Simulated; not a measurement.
The same ligand exchange along the group B, Al, Ga, In.

Computed with an electronic-structure code on PBE0-D4/def2-TZVP structures; ΔE is electronic, products minus reactants. CBS: MP2 limit from def2 TZ/QZ plus the TZ coupled-cluster correction, frozen cores. This one scheme is used for every species. Functionals use def2-TZVPP. def2 core potentials past Kr. For Ga, In outer-core shells are correlated without core-valence functions, which leaves a few kJ/mol of doubt a bond. Scalar relativity is left out up to krypton. Each species was taken in one conformer, which may not be the lowest.

```
                                                                       reaction  revPBE-D4 (kJ/mol)  MP2/CBS(def2) (kJ/mol)
               `[SiH3]B(Cl)Cl` + `C[O][Zn][OH]` → `C[O][Zn][O][SiH3]` + `ClBCl`                 -97                    -128
`[SiH3][Al]([Cl])[Cl]` + `C[O][Zn][OH]` → `C[O][Zn][O][SiH3]` + `[Cl][AlH][Cl]`                 -67                    -103
`[SiH3][Ga]([Cl])[Cl]` + `C[O][Zn][OH]` → `C[O][Zn][O][SiH3]` + `[Cl][GaH][Cl]`                 -52                     -81
`[SiH3][In]([Cl])[Cl]` + `C[O][Zn][OH]` → `C[O][Zn][O][SiH3]` + `[Cl][InH][Cl]`                 -40                     -60
```

(1) Give the CCSD(T)/CBS values in the same order. (An estimate is asked.)

Largest T1 diagnostic: 0.017, for `C[O][Zn][OH]`.

Answers

(1) The calculation gave: -123, -96, -77, -61 kJ/mol.

Wall-clock times of runs on species here: PBE0-D4/def2-TZVP vibrational analysis (10 runs), 11 s to 3.5 min each. They ran on 2 to 4 threads of various AMD EPYC and Arm Neoverse processors (where recorded), plus one NVIDIA H100 GPU for 2 of the runs. Some shared hosts and GPUs; development build.
